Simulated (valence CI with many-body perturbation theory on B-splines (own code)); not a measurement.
Results of a calculation; reference values are marked as such.
## Ladder of approximations for Lv+

Level of theory: configuration interaction combined with many-body perturbation theory (CI+MBPT): five valence electrons over a frozen Dirac-Fock core [Rn] 5f14 6d10, radial functions for each j: 9 s, 9 p, 8 d, 6 f, 3 g, 1 h, with the one-electron correlation potential Σ1 (screened to all orders), the two-electron term Σ2, the three-electron term Σ3, Breit, model QED; selected single and double excitations, second order for the rest, scaled by the run's own slope (own B-spline code, finite nucleus).

Mean errors against measured p-block spectra of neutral and singly charged atoms are about 60 cm⁻¹ for light ones, 150 cm⁻¹ for heavy ones and 200 to 350 for 6p and 7p shells, the worst levels three or four times that. The start configuration was taken from a lighter ion of the sequence.

Each rung adds one term. CI alone is the Dirac-Coulomb CI over the frozen core; QED comes last and gives the full result, which names the levels. Energies are above (7s^2 7p1/2^2 7p3/2) J=3/2 on the same rung, in cm⁻¹.

Levels are named by their leading jj configuration (3d3/2^4 stands for four electrons in 3d with j = 3/2), which in mixed levels can hold well under half, so a name can repeat and another be missing.

```
                      Level  CI alone   + Σ1   + Σ2   + Σ3  + Breit   Full
    (7s^2 7p1/2^2 8s) J=1/2     36399  40004  37974  38559    38654  38728
 (7s^2 7p1/2 7p3/2^2) J=3/2     47589  52196  53730  55061    54372  54347
 (7s^2 7p1/2^2 8p1/2) J=1/2     51666  55558  53668  54252    54389  54391
 (7s^2 7p1/2^2 7d3/2) J=3/2     52591  56668  55884  56568    56587  56567
 (7s^2 7p1/2 7p3/2^2) J=5/2     52242  56997  57967  59411    58722  58695
 (7s^2 7p1/2^2 7d5/2) J=5/2     55514  59751  58500  59254    59283  59282
 (7s^2 7p1/2^2 8p3/2) J=3/2     60998  65047  63152  63737    63796  63814
 (7s^2 7p1/2 7p3/2^2) J=1/2     59313  64364  64840  66031    65338  65302
    (7s^2 7p1/2^2 9s) J=1/2     69742  74203  71345  71926    71999  72025
 (7s^2 7p1/2^2 9p1/2) J=1/2     75615  80123  77311  77891    77980  77981
 (6f5/2 7s^2 7p1/2^2) J=5/2     74951  79580  77655  78161    78212  78224
 (6f7/2 7s^2 7p1/2^2) J=7/2     75052  79701  77773  78324    78377  78377
 (7s^2 7p1/2^2 8d3/2) J=3/2     76064  80659  78916  79495    79547  79543
 (7s^2 7p1/2^2 8d5/2) J=5/2     77055  81698  79867  80448    80500  80510
 (7s^2 7p1/2^2 9p3/2) J=3/2     79241  83780  81068  81648    81720  81737
   (7s^2 7p1/2^2 10s) J=1/2     83018  87696  85055  85636    85703  85715
 (7s^2 7p1/2^2 7f5/2) J=5/2     85203  89895  87875  88454    88511  88524
 (7s^2 7p1/2^2 7f7/2) J=7/2     85299  90008  87991  88571    88626  88627
(7s^2 7p1/2^2 10p1/2) J=1/2     85928  90614  88010  88590    88665  88666
 (5g9/2 7s^2 7p1/2^2) J=9/2     86038  90898  88119  88696    88761  88764
 (5g7/2 7s^2 7p1/2^2) J=7/2     86038  90899  88116  88694    88760  88764
 (7s^2 7p1/2^2 9d3/2) J=3/2     86158  90892  88339  88918    88979  88979
```

(1) How does the ionisation energy move along the ladder, and which term matters most?

Results:

(1) CI alone 12.853, + Σ1 13.454, + Σ2 13.188, + Σ3 13.260, + Breit 13.270, + QED 13.270 eV. The largest step is Σ1, 0.601 eV.

Time and hardware: the run behind this took 6.6 min of wall time on one thread of Intel Xeon at 2.3 GHz. The host was shared with other jobs, which can slow a run.
